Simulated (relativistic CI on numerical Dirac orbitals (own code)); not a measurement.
## Sensitivity of the levels of Fr33+ to α and to the nuclear radius

These numbers are calculated, not measured: Dirac-Coulomb-Breit CI, KLI orbitals optimised for each configuration, derivatives by finite differences, unscaled Slater integrals, QED left out (own radial code, finite nucleus).

CI space (outside the closed core [Ar] 3d10 4p6 4d10): 4s2.4f8, 4s.4f9, 4f10. Levels of other configurations are missing.

With x = (α/α₀)² − 1 an excitation energy changes as ω = ω₀ + qx; K = 2q/ω₀ is the relative enhancement. Terms are leading LS components, so labels can repeat. The field-shift factor is F = δν/δ⟨r²⟩ for the transition from the lowest level.

Lowest level 4s2.4f8 7F_6.

| Level | ω₀ (cm⁻¹) | q (cm⁻¹) | K | F (GHz/fm²) |
| --- | --- | --- | --- | --- |
| 4s2.4f8 5D_4 | 16619.8 | -10170 | -1.22 | -0.411 |
| 4s2.4f8 7F_5 | 39482.7 | 56240 | 2.85 | 4.34 |
| 4s2.4f8 7F_2 | 42965.2 | 8504 | 0.396 | 1.24 |
| 4s2.4f8 7F_3 | 52193.2 | 55980 | 2.14 | 4.51 |
| 4s2.4f8 7F_0 | 62614.4 | 43930 | 1.4 | 3.87 |
| 4s2.4f8 7F_6 | 65065.5 | 16030 | 0.493 | 2.16 |
| 4s2.4f8 7F_1 | 65997.5 | 66690 | 2.02 | 5.43 |
| 4s2.4f8 7F_4 | 84876.6 | 36090 | 0.85 | 3.79 |
| 4s2.4f8 5L_10 | 88559.9 | 32340 | 0.73 | 3.78 |
| 4s2.4f8 5H_7 | 94194.2 | 30640 | 0.651 | 3.67 |
| 4s2.4f8 5D_4 | 101833.5 | 91860 | 1.8 | 7.72 |
| 4s2.4f8 5H_5 | 103594.8 | 44080 | 0.851 | 4.67 |
| 4s2.4f8 3K_8 | 104498.7 | 35700 | 0.683 | 4.21 |

At this charge energies of transitions that change n are usually good to better than 1 %, and those within a shell (Δn = 0) to a few per cent. Terms inside the open d or f shell come out 10 to 20 % too wide with unscaled integrals.
